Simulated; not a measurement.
Exchange energies: the exact (Fock) value of the Kohn-Sham orbitals and density-functional approximations, as 100 (|E| - |E exact|)/|E exact|, negative where the magnitude is too small. Species: Rn [Rn]; He+ 1s1; Cs [Xe] 6s1. All-electron calculation, non-relativistic Kohn-Sham, PBE, spin-polarised, spherical densities, point nucleus. Program: a radial shooting solver on a logarithmic mesh with Libxc functionals. Every spin shell is full or empty, so the densities are truly spherical. Functionals are evaluated on that one density, not self-consistently.

functional             Rn        He+        Cs
exact (hartree)  -387.363  -0.618988  -184.037
LDA                 -3.72     -14.13     -4.69
PBE                 -0.38      -1.88     -0.43
PBEsol              -1.79      -6.17     -2.21
revPBE              -0.30      -0.41     -0.31
PW91                0.00      -1.57     -0.02
AM05                -3.54     -10.91     -4.39
EV93                -0.58      +3.99     -0.38
r2SCAN              -0.22      +0.11     -0.14
MS2                 -0.70      +0.15     -0.62
TASK                -1.79      +0.11     -2.21

Run times: 3 timed runs behind this took 0.04 to 0.2 s of wall time each, on one thread (processor not recorded).
